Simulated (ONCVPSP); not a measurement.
Transferability test, ONCV potential for francium

Fr, optimised norm-conserving Vanderbilt (ONCV), made with ONCVPSP 4.0.1 (PBE, scalar-relativistic). Core [Xe] 4f14 5d10, reference 6s2 6p6 7s0.5 (charge +0.5). Waves: 6s+7s: rc 2.85 bohr, ncon 3, nbas 8, qcut 5.3 1/bohr, 2 projectors; 6p: rc 2.80 bohr, ncon 5, nbas 10, qcut 4.7 1/bohr, 3 projectors, debl 1.6 Ha; d scattering state at 0.42 Ha: rc 2.50 bohr, ncon 4, nbas 7, qcut 4.5 1/bohr, 2 projectors, debl 0.3 Ha. Local part: polynomial inside 2.10 bohr (lpopt 5, dvloc0 2 Ha). Core correction: none.

In the d channel the program set the typed energies aside and used 0.050, 0.350 Ha.

Energies are relative to the spin-unpolarised reference configuration 6s2 6p6 7s0.5; without spin polarisation the order of configurations can differ from experiment.

```csv
valence configuration,charge,ΔE all-electron (eV),error AE − PS (meV)
6s2 6p6 7s1,0,-1.534,+0.2
6s2 6p6 7s0,+1,2.501,0.0
```

(1) What are ΔE and the potential's error for 6s2 6p6 7s0 7p1?

(2) What are ΔE and the potential's error for 6s2 6p5 7s1?

Levels in the configuration 6s2 6p6 7s1:

```csv
level,all-electron (eV),pseudo (eV)
6s,-28.456,-28.455
6p,-12.208,-12.208
7s,-2.169,-2.170
```

Note: no bound ghost flagged; GHOST(+) flagged for s at 106.6 eV.

Answers

(1) ΔE = 0.073 eV all-electron; the error (AE − PS) is +0.4 meV.

(2) ΔE = 14.743 eV all-electron; the error (AE − PS) is -19 meV.

Timing: the ONCVPSP run behind this took 5.2 s (wall time) on one thread (processor not recorded).
